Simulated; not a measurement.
CH3F2GaO (`C[O][Ga]([F])[F]`) at its PBE0-D4/def2-TZVP geometry, where that method's forces vanish. Charge 0, multiplicity 1.

```xyz
8

C    -0.4358    1.1962   -0.0206
O    -0.8019   -0.1678   -0.1325
Ga    0.3641   -1.4665   -0.0016
F     2.0508   -1.1470    0.2773
F    -0.1152   -3.1218   -0.1441
H    -0.9883    1.6471    0.8084
H    -0.7081    1.7160   -0.9433
H     0.6344    1.3438    0.1565
```

(1) What forces (eV/Å) does r2SCAN-D4/def2-TZVPP give on these atoms? (An estimate is asked.)

Results:

(1) Computed: 
```
C1   0.109  0.329  0.030
O2  -0.161 -0.273 -0.037
Ga3  0.032 -0.022  0.005
F4   0.029  0.007  0.005
F5  -0.009 -0.007 -0.002
H6   0.006 -0.013 -0.012
H7   0.002 -0.015  0.012
H8  -0.010 -0.004 -0.002
```

Wall-clock times of runs on this molecule (8 atoms): PBE0-D4/def2-TZVPP single point, 7 s; PBE0-D4/def2-TZVP vibrational analysis, 5.2 min. They ran on 4 threads (processor not recorded). The program was a development build.
